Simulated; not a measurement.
The gradient vanishes at this geometry of [GaHF]+.

```xyz
3

Ga     0.0000     0.0000     0.0542
H      0.0000     0.0000     1.5601
F      0.0000     0.0000    -1.6144
```
Charge +1, spin multiplicity 1.

Minimum or saddle, according to r2SCAN/def2-TZVP, restricted?

Minimum. Vibrational wavenumbers (cm⁻¹): 482, 482, 822, 2170.
